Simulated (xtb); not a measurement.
Someone meant to run GFN2-xTB (xtb) on disilylmethane (CH8Si2), singlet, at a GFN2-xTB geometry, atoms displaced at random by about 0.06 Å a coordinate.

Input for xtb:
```
$ xtb mol.xyz --gfn 2 --chrg 0 --uhf 0 --hess --json

# file mol.xyz
11

Si     1.49708757     0.66333063    -0.02103836
C      0.22859855    -0.81481043    -0.22440401
Si    -1.58695209    -0.45564618     0.15274879
H      2.75825122     0.16736003    -0.23856912
H      1.19932615     1.74060776    -1.03054450
H      1.27480552     1.37276672     1.33862813
H      0.42290346    -1.45498529     0.53539752
H      0.38461519    -1.24167555    -1.06882694
H     -2.02138357     0.57003462    -0.89783229
H     -1.75742966     0.31637598     1.47679860
H     -2.25959490    -1.62054640     0.03707947
```

It wrote (shortened):

```
   ID    Z sym.   atoms
    1   14 Si     1, 3
    2    6 C      2
    3    1 H      4-11

           -------------------------------------------------
          |                Calculation Setup                |
           -------------------------------------------------

           -------------------------------------------------
          |                 G F N 2 - x T B                 |
           -------------------------------------------------

          ...................................................
          :                      SETUP                      :
          :.................................................:
          :  # basis functions                  32          :
          :  # atomic orbitals                  30          :
          :  # shells                           16          :
          :  # electrons                        20          :
          :  max. iterations                   250          :
          :  Hamiltonian                  GFN2-xTB          :
          :  restarted?                      false          :
          :  GBSA solvation                  false          :
          :  PC potential                    false          :
          :  electronic temp.          300.0000000     K    :
          :  accuracy                    1.0000000          :
          :  -> integral cutoff          0.2500000E+02      :
          :  -> integral neglect         0.1000000E-07      :
          :  -> SCF convergence          0.1000000E-05 Eh   :
          :  -> wf. convergence          0.1000000E-03 e    :
          :  Broyden damping             0.4000000          :
          :  net charge                          0          :
          :  unpaired electrons                  0          :
          ...................................................

 iter      E             dE          RMSdq      gap      omega  full diag
   1     -9.6435868 -0.964359E+01  0.627E+00    6.10       0.0  T
   2     -9.7805836 -0.136997E+00  0.229E+00    5.11       1.0  T
   3     -9.7834704 -0.288673E-02  0.258E+00    5.55       1.0  T
   4     -9.7856555 -0.218517E-02  0.190E+00    5.49       1.0  T
   5     -9.7866209 -0.965369E-03  0.557E-01    5.42       1.0  T
   6     -9.7868388 -0.217854E-03  0.108E-01    5.36       1.0  T
   7     -9.7868426 -0.386544E-05  0.409E-02    5.36       1.0  T
   8     -9.7868436 -0.934409E-06  0.201E-02    5.36       1.5  T
   9     -9.7868443 -0.716765E-06  0.765E-03    5.35       3.9  T
[...]
         :: total energy              -9.626738304884 Eh    ::
[...]
       1    162.11    -0.75284 ( 99.10%)    -0.70787 (  0.90%)    -0.75243
   ------------------------------------------------------------------------

   temp. (K)  partition function   enthalpy   heat capacity  entropy
                                   cal/mol     cal/K/mol   cal/K/mol   J/K/mol
 298.15  VIB   3.39                 1374.231     12.287      7.036
         ROT  0.756E+05              888.752      2.981     25.305
         INT  0.257E+06             2262.984     15.268     32.341
         TR   0.644E+27             1481.254      4.968     38.892
         TOT                        3744.2376    20.2357    71.2330   298.0390

       T/K    H(0)-H(T)+PV         H(T)/Eh          T*S/Eh         G(T)/Eh
   ------------------------------------------------------------------------
    298.15    0.596682E-02    0.784182E-01    0.338451E-01    0.445731E-01
   ------------------------------------------------------------------------

         :::::::::::::::::::::::::::::::::::::::::::::::::::::
         ::                  THERMODYNAMIC                  ::
         :::::::::::::::::::::::::::::::::::::::::::::::::::::
         :: total free energy          -9.582165244317 Eh   ::
         ::.................................................::
         :: total energy               -9.626738305222 Eh   ::
         :: zero point energy           0.072451349409 Eh   ::
         :: G(RRHO) w/o ZPVE           -0.027878288504 Eh   ::
         :: G(RRHO) contrib.            0.044573060905 Eh   ::
         :::::::::::::::::::::::::::::::::::::::::::::::::::::
imag cut-off (cm-1) :    5.00
 found            5  significant imaginary frequencies
 writing imag mode distorted coords to xtbhess.xyz
 for further optimization.

           -------------------------------------------------
          | TOTAL ENERGY               -9.626738305222 Eh   |
          | TOTAL ENTHALPY             -9.548320133468 Eh   |
          | TOTAL FREE ENERGY          -9.582165244317 Eh   |
          | GRADIENT NORM               0.236218914661 Eh/α |
          | HOMO-LUMO GAP               5.353678638795 eV   |
           -------------------------------------------------
########################################################################
[WARNING] Runtime exception occurred
-1- hessian_numhess: Hessian on incompletely optimized geometry!
########################################################################

normal termination of xtb
```

Q: Find the mistake and give the fix.

A: --hess was run on a geometry that wasn't optimised. The run ends without an error, but with the wrong result: -9.62674 Eh against -9.66526 Eh for the correct input (24.17 kcal/mol). Signs: gap 5.35 eV in place of 5.56 eV; gradient norm 0.236 Eh/bohr in place of 0.001 Eh/bohr. Mend: use --ohess.
```diff
-$ xtb mol.xyz --gfn 2 --chrg 0 --uhf 0 --hess --json
+$ xtb mol.xyz --gfn 2 --chrg 0 --uhf 0 --ohess --json
```
